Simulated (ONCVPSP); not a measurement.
## Logarithmic derivatives: In, ONCV

indium (In), optimised norm-conserving Vanderbilt (ONCV), made with ONCVPSP 4.0.1 (PBEsol, scalar-relativistic). Core [Ar] 3d10 4s2, reference 4p6 4d10 5s2 5p1. Waves: 5s: rc 2.20 bohr, ncon 4, nbas 8, qcut 2.8 1/bohr, 3 projectors, debl 1.1 Ha; 4p+5p: rc 1.60 bohr, ncon 3, nbas 7, qcut 7.3 1/bohr, 2 projectors; 4d: rc 1.45 bohr, ncon 3, nbas 7, qcut 11.6 1/bohr, 2 projectors, debl 2.2 Ha. Local part: polynomial inside 1.45 bohr (lpopt 5, dvloc0 1 Ha). Core correction: Teter function, fcfact 2.75, rcfact 1.15.

The phase is arctan(r·R′/R) of the radial function R(r), unwrapped; energies in Ha, scanned from -4 to 5 Ha. A pole is an energy at which the radial function vanishes at the test radius. The pseudo phase is shifted by a multiple of π to meet the all-electron one at the reference energy, and phase errors are pseudo minus all-electron; the curves can meet again beyond the range given. Levels narrower than the energy grid can be missing from the lists of poles.

```tsv
channel	radius (bohr)	reference energy (Ha)	poles, all-electron	poles, pseudo	unbroken range about the reference energy with phases within 0.05 rad	phase error 1 Ha above the reference energy (rad)
s	2.23	-0.30	1.28	1.28	below 3.7	-0.000
p	1.62	-0.09	-2.54	-2.54	the whole range	+0.001
d	1.47	-0.68	0.49	0.49	the whole range	-0.000
```

Note: no bound ghost flagged; GHOST(+) flagged for s at 47.5 eV.

Phases in the p channel:

```tsv
E (Ha)	all-electron	pseudo
-3.98	1.053	1.053
-3.50	0.602	0.603
-3.02	-1.102	-1.102
-2.54	-1.569	-1.569
-2.06	-1.711	-1.711
-1.58	-1.799	-1.799
-1.10	-1.879	-1.879
-0.62	-1.973	-1.973
-0.14	-2.105	-2.105
0.34	-2.319	-2.319
0.82	-2.710	-2.710
1.30	-3.326	-3.325
1.78	-3.869	-3.868
2.26	-4.176	-4.175
2.74	-4.345	-4.344
3.22	-4.449	-4.448
3.70	-4.519	-4.518
4.18	-4.569	-4.568
4.66	-4.608	-4.607
```

The ONCVPSP run behind this took 5.4 s of wall time on one thread (processor not recorded).
